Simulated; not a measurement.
Species: the neptunium ion Np3+. Configuration: [Hg] 5f4 6p5 6d1 (not the ground configuration).

All-electron calculation, Dirac Kohn-Sham, PBE, spin-unpolarised, spherical densities, finite nucleus; open shells fill j = l - 1/2 first; Fermi nuclear charge, rms radius 5.7436 fm. Program: a radial shooting solver on a logarithmic mesh with Libxc functionals.

Energy parts (hartree):
part                       energy
total                 -28857.9265
kinetic                35494.9832
electron-nucleus      -74529.5817
Hartree                10664.0272
exchange-correlation    -487.3552

Orbitals (lengths in bohr, moments of r in powers of bohr; r(max) is where P^2 peaks; r(90%) holds 90 % of the orbital's charge):
orbital	occ.	eigenvalue (hartree)	<r^2>	r(max)	r(90%)	small-component weight
1s1/2	2	-4364.360	0.0002542	0.007973	0.0249	1.30e-01
2s1/2	2	-819.2850	0.003737	0.04778	0.0881	3.08e-02
2p1/2	2	-791.2091	0.002565	0.03397	0.0762	3.10e-02
2p3/2	4	-642.7916	0.003729	0.04303	0.0899	2.61e-02
3s1/2	2	-208.2610	0.02417	0.1349	0.214	1.06e-02
3p1/2	2	-195.2897	0.02167	0.1247	0.206	1.06e-02
3p3/2	4	-160.9976	0.02778	0.1427	0.232	9.13e-03
3d3/2	4	-140.2074	0.02081	0.1097	0.207	9.02e-03
3d5/2	6	-133.2887	0.02244	0.1144	0.214	8.66e-03
4s1/2	2	-54.11204	0.1119	0.3001	0.451	3.86e-03
4p1/2	2	-48.20863	0.1113	0.2958	0.453	3.76e-03
4p3/2	4	-39.21972	0.1386	0.3305	0.504	3.21e-03
4d3/2	4	-29.75494	0.1377	0.3181	0.512	3.00e-03
4d5/2	6	-28.10645	0.1463	0.3281	0.527	2.86e-03
4f5/2	6	-15.66274	0.1392	0.2784	0.534	2.52e-03
4f7/2	8	-15.22913	0.1434	0.2827	0.542	2.47e-03
5s1/2	2	-12.80799	0.4781	0.6220	0.923	1.25e-03
5p1/2	2	-10.49160	0.5181	0.6391	0.966	1.16e-03
5p3/2	4	-8.33777	0.6452	0.7110	1.08	9.66e-04
5d3/2	4	-4.92880	0.8139	0.7665	1.23	7.71e-04
5d5/2	6	-4.60815	0.8684	0.7900	1.27	7.29e-04
6s1/2	2	-2.72496	2.282	1.319	2.03	3.10e-04
6p1/2	2	-2.04122	2.811	1.434	2.27	2.52e-04
6p3/2	3	-1.67236	3.613	1.620	2.57	1.97e-04
5f5/2	4	-1.06990	2.101	1.007	2.10	3.43e-04
5f7/2	0	-1.03241	2.206	1.027	2.15	3.29e-04
6d3/2	1	-0.88144	6.663	2.090	3.56	1.06e-04
6d5/2	0	-0.84808	7.129	2.165	3.68	9.91e-05
7s1/2	0	-0.83926	11.41	2.985	4.51	6.90e-05
7p1/2	0	-0.66655	14.92	3.419	5.16	5.41e-05
7p3/2	0	-0.59674	18.04	3.804	5.65	4.64e-05

The highest occupied level is 6d3/2 at -23.985 eV. The configuration is held as typed, so some empty levels lie below it. Summed over all electrons, <r^2> = 53.99 bohr^2, which gives a Langevin (diamagnetic) susceptibility term of -42.8 x 10^-6 cm^3/mol. The electron density at the nucleus is 6.755e+06 e/bohr^3. The density falls to 0.001 e/bohr^3 at r = 3.79 bohr.

The run behind this took 0.22 s of wall time on one thread (processor not recorded).
